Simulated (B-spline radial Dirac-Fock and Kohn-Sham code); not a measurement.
# M5 emission of Rf³⁺

System: rutherfordium as Rf³⁺ in the configuration [Rn] 5f14 7s1 (predicted ground configuration).

These are calculated numbers from a radial B-spline solver; the model is a relativistic independent-particle model: LDA orbitals of the hole state, radiative multipoles to third order, Auger rates from the Coulomb interaction with a continuum orbital, Dirac-Fock energies.

```tsv
line	multipole	energy (eV)	width (meV)	share (%)
Mζ1	E1	3436.5	9.08	2.42
Mα2	E1	4300.6	15.7	4.18
Mα1	E1	4323.2	308	81.9
M5-O3	E1	4686.8	2.30	0.611
M5-P3	E1	4988.8	0.373	0.0992
M5-O6	E1	4997.8	1.98	0.527
M5-O7	E1	5000.7	38.6	10.3
```

The listed lines hold 100.0 % of the radiative rate. The radiative width is 0.376 eV in the length form and 0.377 eV in the velocity form; the two differ because the transition energies are not eigenvalue differences of the potential that gave the orbitals.
